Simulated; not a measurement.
Born–Oppenheimer molecular dynamics of CH5Cl2Ga (9 atoms, charge 0, multiplicity 1). It starts at the highest image of a converged band. Of that band: Beside the main top the profile has a ripple of under 15 meV (maxima at images 1, 5), which may be a very shallow well or noise. Neighbouring images differ by up to 1.4 eV, so the band resolves the path poorly. A vibrational analysis at the climbing image gives one clearly imaginary mode, 1497i cm⁻¹: a first-order saddle point.

Method: RKS r2SCAN/def2-SVP.

- ensemble: NVE (velocity Verlet)
- time step: 0.5 fs
- steps asked: 200
- starting velocities drawn for: 300 K
- seed: 9055

Frames 1 fs apart, positions in Å, forces in eV/Å.

Velocities at 50 fs (Å/ps):

```
Ga 1.07 -8.87 -7.85
C 1.23 12.04 18.00
H 22.20 -10.10 -0.37
H 4.67 24.46 -28.57
H -9.31 -17.46 28.79
Cl -0.45 5.62 3.99
Cl -2.30 5.67 2.24
H -13.00 76.58 41.50
H 3.23 -0.76 68.04
```

```xyz
9
Properties=species:S:1:pos:R:3:forces:R:3 time_fs=50 energy_less_start_eV=-1.514 T=1975
Ga -0.084 -0.609 -0.162 -0.89 0.81 -0.32
C 0.100 0.235 2.883 1.66 3.84 -2.44
H -0.761 0.644 2.377 -0.72 0.35 0.03
H 0.466 0.881 3.665 0.10 0.96 0.26
H 0.909 0.160 2.136 0.07 -0.28 0.28
Cl 1.736 0.435 -0.748 -0.64 -0.12 -0.01
Cl -2.178 0.101 -0.658 1.56 -0.32 0.24
H 0.061 -1.882 0.650 -0.03 -0.46 0.08
H -0.096 -0.608 3.358 -1.11 -4.78 1.88
9
Properties=species:S:1:pos:R:3:forces:R:3 time_fs=51 energy_less_start_eV=-1.622 T=2089
Ga -0.082 -0.618 -0.170 -0.98 1.55 -0.68
C 0.102 0.248 2.900 0.96 0.57 -1.09
H -0.743 0.636 2.376 -1.17 0.47 -0.17
H 0.471 0.910 3.639 0.32 1.43 0.83
H 0.901 0.141 2.166 0.42 -0.36 -0.03
Cl 1.735 0.441 -0.744 -0.67 -0.17 -0.04
Cl -2.180 0.107 -0.656 1.60 -0.36 0.20
H 0.048 -1.808 0.693 0.05 -1.12 0.49
H -0.097 -0.628 3.434 -0.53 -2.01 0.49
9
Properties=species:S:1:pos:R:3:forces:R:3 time_fs=52 energy_less_start_eV=-1.587 T=2051
Ga -0.082 -0.626 -0.178 -1.03 2.04 -0.97
C 0.105 0.262 2.916 0.25 -1.86 0.46
H -0.735 0.632 2.374 -1.24 0.42 -0.19
H 0.480 0.954 3.620 0.33 1.44 0.95
H 0.896 0.119 2.195 0.69 -0.42 -0.28
Cl 1.734 0.446 -0.740 -0.70 -0.22 -0.06
Cl -2.181 0.112 -0.654 1.63 -0.40 0.16
H 0.036 -1.745 0.740 0.09 -1.54 0.81
H -0.104 -0.669 3.514 -0.01 0.53 -0.90
9
Properties=species:S:1:pos:R:3:forces:R:3 time_fs=53 energy_less_start_eV=-1.456 T=1910
Ga -0.081 -0.634 -0.186 -1.04 2.17 -0.99
C 0.107 0.275 2.933 -0.17 -2.56 1.47
H -0.740 0.632 2.371 -0.89 0.19 0.02
H 0.491 1.010 3.610 0.09 0.91 0.61
H 0.898 0.093 2.223 0.71 -0.41 -0.34
Cl 1.733 0.452 -0.736 -0.73 -0.27 -0.08
Cl -2.182 0.118 -0.651 1.65 -0.44 0.13
H 0.024 -1.697 0.794 0.10 -1.59 0.87
H -0.111 -0.704 3.587 0.27 2.00 -1.68
9
Properties=species:S:1:pos:R:3:forces:R:3 time_fs=54 energy_less_start_eV=-1.344 T=1786
Ga -0.080 -0.642 -0.194 -1.02 1.96 -0.68
C 0.110 0.285 2.951 -0.28 -2.21 1.84
H -0.753 0.634 2.367 -0.30 -0.09 0.35
H 0.503 1.075 3.605 -0.26 0.07 0.06
H 0.906 0.063 2.246 0.47 -0.29 -0.17
Cl 1.732 0.457 -0.732 -0.74 -0.32 -0.10
Cl -2.183 0.123 -0.649 1.67 -0.48 0.09
H 0.013 -1.663 0.857 0.07 -1.30 0.61
H -0.115 -0.721 3.643 0.39 2.67 -1.99
9
Properties=species:S:1:pos:R:3:forces:R:3 time_fs=55 energy_less_start_eV=-1.279 T=1714
Ga -0.080 -0.650 -0.203 -0.99 1.58 -0.14
C 0.113 0.293 2.970 -0.17 -1.54 1.71
H -0.768 0.635 2.367 0.29 -0.34 0.66
H 0.513 1.141 3.601 -0.56 -0.76 -0.40
H 0.919 0.030 2.269 0.06 -0.07 0.13
Cl 1.731 0.462 -0.728 -0.75 -0.37 -0.12
Cl -2.183 0.128 -0.646 1.67 -0.52 0.06
H 0.003 -1.642 0.926 0.04 -0.85 0.10
H -0.116 -0.713 3.680 0.41 2.86 -1.99
9
Properties=species:S:1:pos:R:3:forces:R:3 time_fs=56 energy_less_start_eV=-1.267 T=1701
Ga -0.080 -0.658 -0.211 -0.96 1.20 0.46
C 0.115 0.301 2.990 0.04 -0.83 1.24
H -0.781 0.633 2.373 0.72 -0.49 0.84
H 0.517 1.200 3.594 -0.72 -1.37 -0.64
H 0.933 -0.004 2.292 -0.35 0.21 0.41
Cl 1.729 0.468 -0.724 -0.76 -0.42 -0.13
Cl -2.183 0.133 -0.644 1.67 -0.55 0.03
H -0.007 -1.629 0.995 0.01 -0.41 -0.48
H -0.112 -0.677 3.699 0.34 2.64 -1.72
9
Properties=species:S:1:pos:R:3:forces:R:3 time_fs=57 energy_less_start_eV=-1.302 T=1738
Ga -0.079 -0.665 -0.219 -0.94 0.92 1.00
C 0.117 0.307 3.012 0.33 0.03 0.43
H -0.787 0.626 2.388 0.93 -0.53 0.85
H 0.514 1.246 3.580 -0.74 -1.68 -0.67
H 0.943 -0.035 2.320 -0.63 0.47 0.57
Cl 1.728 0.473 -0.720 -0.76 -0.46 -0.14
Cl -2.183 0.138 -0.641 1.67 -0.58 0.01
H -0.016 -1.620 1.060 0.00 -0.07 -1.00
H -0.106 -0.617 3.701 0.16 1.91 -1.05
9
Properties=species:S:1:pos:R:3:forces:R:3 time_fs=58 energy_less_start_eV=-1.310 T=1744
Ga -0.079 -0.672 -0.227 -0.93 0.75 1.41
C 0.120 0.314 3.034 0.74 1.32 -0.85
H -0.785 0.614 2.410 0.88 -0.48 0.69
H 0.505 1.276 3.561 -0.62 -1.69 -0.51
H 0.948 -0.062 2.353 -0.74 0.65 0.57
Cl 1.726 0.478 -0.716 -0.77 -0.49 -0.15
Cl -2.182 0.143 -0.639 1.66 -0.60 -0.02
H -0.026 -1.612 1.115 0.00 0.14 -1.39
H -0.098 -0.539 3.694 -0.22 0.39 0.25
9
Properties=species:S:1:pos:R:3:forces:R:3 time_fs=59 energy_less_start_eV=-1.183 T=1605
Ga -0.079 -0.679 -0.235 -0.93 0.69 1.69
C 0.123 0.322 3.055 1.31 3.00 -2.63
H -0.774 0.598 2.438 0.58 -0.34 0.35
H 0.489 1.290 3.536 -0.37 -1.32 -0.21
H 0.945 -0.083 2.391 -0.65 0.71 0.43
Cl 1.724 0.483 -0.712 -0.78 -0.53 -0.16
Cl -2.180 0.147 -0.636 1.65 -0.62 -0.04
H -0.036 -1.602 1.157 0.01 0.26 -1.65
H -0.093 -0.457 3.689 -0.82 -1.84 2.21
9
Properties=species:S:1:pos:R:3:forces:R:3 time_fs=60 energy_less_start_eV=-1.006 T=1415
Ga -0.080 -0.686 -0.243 -0.92 0.70 1.85
C 0.128 0.332 3.074 1.67 3.70 -3.89
H -0.758 0.579 2.470 0.03 -0.15 -0.15
H 0.471 1.291 3.509 0.01 -0.53 0.23
H 0.936 -0.097 2.433 -0.37 0.61 0.17
Cl 1.721 0.487 -0.709 -0.79 -0.56 -0.16
Cl -2.178 0.152 -0.634 1.64 -0.64 -0.06
H -0.045 -1.590 1.183 0.02 0.29 -1.79
H -0.095 -0.393 3.705 -1.31 -3.43 3.79
9
Properties=species:S:1:pos:R:3:forces:R:3 time_fs=61 energy_less_start_eV=-1.028 T=1436
Ga -0.080 -0.693 -0.251 -0.92 0.78 1.91
C 0.133 0.345 3.090 1.20 1.89 -3.07
H -0.741 0.558 2.501 -0.63 0.03 -0.69
H 0.452 1.288 3.485 0.48 0.63 0.73
H 0.924 -0.106 2.477 0.08 0.37 -0.18
Cl 1.719 0.492 -0.705 -0.79 -0.58 -0.17
Cl -2.176 0.156 -0.632 1.63 -0.65 -0.08
H -0.055 -1.575 1.192 0.04 0.26 -1.81
H -0.109 -0.360 3.757 -1.09 -2.72 3.36
```

Of the whole run (100 fs, mean temperature of the second half 1786 K): The conserved energy stayed within 0.6 meV per atom of its start (net change -0.058 meV per atom), so the integration is sound. The kinetic energy rose, since the run started high on the potential surface and went downhill. It ends in pieces (CH4 + Cl2GaH), so much of that is their flight and rotation, not heat. A run of 0.1 ps of so small a system gives no equilibrium averages. The orbitals stay closed-shell, which can raise the energy where a bond breaks towards radicals; this wasn't checked here.

The run took 9 min on 4 threads of Arm Neoverse V1 (shared host), peak memory 0.19 GiB.
